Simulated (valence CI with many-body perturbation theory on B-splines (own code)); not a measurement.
# Lv³³⁺: M1 decay

Computed by configuration interaction combined with many-body perturbation theory (CI+MBPT): five valence electrons over a frozen Dirac-Fock core [Xe] 4f14 5d10, a basis of 7 s, 7 p, 7 d, 7 f, 4 g, 2 h functions for each j, with the one-electron correlation potential Σ1 (screened to all orders), the two-electron term Σ2, the three-electron term Σ3, Breit, model QED; selected single and double excitations, second order for the rest (own B-spline code, finite nucleus).

No measured spectrum was set against this ion. As an estimate, large intervals hold to a few tenths of a per cent, small ones and those within an open d or f shell to about a per cent. Among the levels kept, up to 1000 cm⁻¹ of a level comes from second order outside the variational space, and about a tenth of that is noise between levels of different J, which matters for small intervals. The start configuration was taken from a lighter ion of the sequence.

Lines 1 to 50 of 120 in falling wavelength, among levels below 319170 cm⁻¹, chosen from the decays that carry over 1 % of a level's rate. Wavelengths and rates use the calculated energies. S is in atomic units (e²a₀⁴ for E2 and M2, e²a₀⁶ for E3), for M1 in squared Bohr magnetons. Weak lines are less certain than strong ones. Lines between different terms over intervals too small for the method are left out, as are lines whose strength nearly cancels.

Levels are named by their leading jj configuration (3d3/2^4 stands for four electrons in 3d with j = 3/2), which in mixed levels can hold well under half, so a name can repeat and another be missing. Letters in brackets count levels of one name in rising energy.

```
λ vac (Å)                          Upper                          Lower  Type   A (s⁻¹)  S (a.u.)
    71660       (5f5/2^3 5f7/2^2) J=21/2       (5f5/2^3 5f7/2^2) J=19/2    M1  2.31e-02  6.93e+00
    32830   (5f5/2^3 5f7/2^2) J=17/2 [b]       (5f5/2^3 5f7/2^2) J=19/2    M1  6.43e-02  1.52e+00
    29390         (5f5/2^4 5f7/2) J=13/2     (5f5/2^4 5f7/2) J=11/2 [a]    M1  5.55e-01  7.32e+00
    16970   (5f5/2^3 5f7/2^2) J=17/2 [b]   (5f5/2^3 5f7/2^2) J=15/2 [b]    M1  1.75e+00  5.72e+00
    16430     (5f5/2^4 5f7/2) J=11/2 [a]      (5f5/2^4 5f7/2) J=9/2 [a]    M1  4.16e+00  8.21e+00
    12890          (5f5/2^4 5f7/2) J=1/2      (5f5/2^4 5f7/2) J=3/2 [a]    M1  2.35e+01  3.74e+00
    11090      (5f5/2^4 5f7/2) J=3/2 [b]      (5f5/2^4 5f7/2) J=5/2 [b]    M1  7.71e+00  1.56e+00
    10040         (5f5/2^4 5f7/2) J=13/2         (5f5/2^4 5f7/2) J=15/2    M1  9.14e+00  4.80e+00
     9431      (5f5/2^4 5f7/2) J=9/2 [b]      (5f5/2^4 5f7/2) J=7/2 [b]    M1  2.21e+01  6.86e+00
     8164     (5f5/2^4 5f7/2) J=11/2 [b]      (5f5/2^4 5f7/2) J=9/2 [b]    M1  2.01e+01  4.87e+00
     6900       (5f5/2^3 5f7/2^2) J=19/2   (5f5/2^3 5f7/2^2) J=17/2 [a]    M1  4.40e+01  1.07e+01
     6829             (5f5/2^4 6s) J=9/2             (5f5/2^4 6s) J=7/2    M1  9.78e+01  1.16e+01
     5904      (5f5/2^4 5f7/2) J=5/2 [b]      (5f5/2^4 5f7/2) J=7/2 [b]    M1  5.04e+01  2.31e+00
     5701   (5f5/2^3 5f7/2^2) J=17/2 [b]   (5f5/2^3 5f7/2^2) J=17/2 [a]    M1  1.46e+00  1.81e-01
     5615      (5f5/2^4 5f7/2) J=9/2 [b]     (5f5/2^4 5f7/2) J=11/2 [a]    M1  2.06e+01  1.35e+00
     5333  (5f5/2^3 5f7/2 6s) J=13/2 [a]  (5f5/2^3 5f7/2 6s) J=11/2 [a]    M1  2.22e+02  1.75e+01
     5091    (5f5/2^3 5f7/2^2) J=7/2 [b]    (5f5/2^3 5f7/2^2) J=5/2 [a]    M1  1.47e+02  5.77e+00
     4246      (5f5/2^4 5f7/2) J=9/2 [a]      (5f5/2^4 5f7/2) J=7/2 [a]    M1  3.42e+02  9.72e+00
     4185      (5f5/2^4 5f7/2) J=9/2 [b]      (5f5/2^4 5f7/2) J=9/2 [a]    M1  2.94e+01  7.98e-01
     3908   (5f5/2^3 5f7/2^2) J=17/2 [b]   (5f5/2^3 5f7/2^2) J=15/2 [a]    M1  2.04e+00  8.14e-02
     3752     (5f5/2^4 5f7/2) J=11/2 [b]         (5f5/2^4 5f7/2) J=13/2    M1  7.01e+01  1.65e+00
     3742   (5f5/2^3 5f7/2^2) J=13/2 [c]   (5f5/2^3 5f7/2^2) J=11/2 [a]    M1  1.65e+02  4.49e+00
     3412    (5f5/2^3 5f7/2^2) J=9/2 [c]    (5f5/2^3 5f7/2^2) J=9/2 [a]    M1  1.51e+02  2.22e+00
     3327     (5f5/2^4 5f7/2) J=11/2 [b]     (5f5/2^4 5f7/2) J=11/2 [a]    M1  2.92e+01  4.79e-01
     3182      (5f5/2^4 5f7/2) J=7/2 [b]      (5f5/2^4 5f7/2) J=5/2 [a]    M1  6.09e+02  5.82e+00
     2767     (5f5/2^4 5f7/2) J=11/2 [b]      (5f5/2^4 5f7/2) J=9/2 [a]    M1  4.52e+01  4.26e-01
     2714      (5f5/2^4 5f7/2) J=7/2 [b]      (5f5/2^4 5f7/2) J=7/2 [a]    M1  3.28e+02  1.94e+00
     2555   (5f5/2^3 5f7/2^2) J=13/2 [a]     (5f5/2^4 5f7/2) J=11/2 [b]    M1  1.36e+02  1.18e+00
     2230      (5f5/2^4 5f7/2) J=5/2 [b]      (5f5/2^4 5f7/2) J=3/2 [a]    M1  4.14e+02  1.02e+00
     2169      (5f5/2^4 5f7/2) J=3/2 [b]          (5f5/2^4 5f7/2) J=1/2    M1  3.98e+01  6.02e-02
     2108      (5f5/2^4 5f7/2) J=9/2 [b]      (5f5/2^4 5f7/2) J=7/2 [a]    M1  2.75e+02  9.55e-01
     2099   (5f5/2^3 5f7/2^2) J=11/2 [a]      (5f5/2^4 5f7/2) J=9/2 [b]    M1  2.93e+02  1.20e+00
     2075      (5f5/2^4 5f7/2) J=7/2 [c]      (5f5/2^4 5f7/2) J=5/2 [b]    M1  3.59e+02  9.51e-01
     2068      (5f5/2^4 5f7/2) J=5/2 [b]      (5f5/2^4 5f7/2) J=5/2 [a]    M1  2.79e+02  5.48e-01
     1996    (5f5/2^3 5f7/2^2) J=9/2 [b]     (5f5/2^4 5f7/2) J=11/2 [b]    M1  4.23e+02  1.25e+00
     1959             (5f5/2^4 6s) J=1/2             (5f5/2^4 6s) J=3/2    M1  1.43e+01  7.96e-03
     1950    (5f5/2^3 5f7/2^2) J=3/2 [b]      (5f5/2^4 5f7/2) J=3/2 [b]    M1  1.09e+03  1.20e+00
     1908    (5f5/2^3 5f7/2^2) J=5/2 [b]      (5f5/2^4 5f7/2) J=5/2 [b]    M1  7.64e+02  1.18e+00
     1860      (5f5/2^4 5f7/2) J=5/2 [b]      (5f5/2^4 5f7/2) J=7/2 [a]    M1  2.23e+02  3.19e-01
     1857      (5f5/2^4 5f7/2) J=3/2 [b]      (5f5/2^4 5f7/2) J=3/2 [a]    M1  6.21e+01  5.90e-02
     1834      (5f5/2^4 5f7/2) J=7/2 [c]      (5f5/2^4 5f7/2) J=9/2 [b]    M1  2.82e+02  5.15e-01
     1743      (5f5/2^4 5f7/2) J=3/2 [b]      (5f5/2^4 5f7/2) J=5/2 [a]    M1  5.14e+01  4.03e-02
     1708    (5f5/2^3 5f7/2^2) J=7/2 [a]      (5f5/2^4 5f7/2) J=7/2 [b]    M1  2.03e+03  2.99e+00
     1702   (5f5/2^3 5f7/2^2) J=11/2 [b]     (5f5/2^4 5f7/2) J=11/2 [b]    M1  1.75e+02  3.85e-01
     1659    (5f5/2^3 5f7/2^2) J=3/2 [b]      (5f5/2^4 5f7/2) J=5/2 [b]    M1  1.67e+03  1.13e+00
     1654   (5f5/2^3 5f7/2 6s) J=1/2 [a]             (5f5/2^4 6s) J=3/2    M1  5.45e+03  1.83e+00
     1645    (5f5/2^3 5f7/2^2) J=7/2 [b]      (5f5/2^4 5f7/2) J=9/2 [b]    M1  1.42e+02  1.87e-01
     1613    (5f5/2^3 5f7/2^2) J=9/2 [a]      (5f5/2^4 5f7/2) J=9/2 [a]    M1  2.14e+03  3.33e+00
     1612   (5f5/2^3 5f7/2^2) J=15/2 [a]         (5f5/2^4 5f7/2) J=13/2    M1  1.40e+03  3.48e+00
     1604    (5f5/2^3 5f7/2^2) J=9/2 [b]      (5f5/2^4 5f7/2) J=9/2 [b]    M1  4.08e+03  6.24e+00
```

Cost: the calculation behind this took 40 min (wall time) on one thread of Arm Neoverse N1. The host was shared with other jobs.
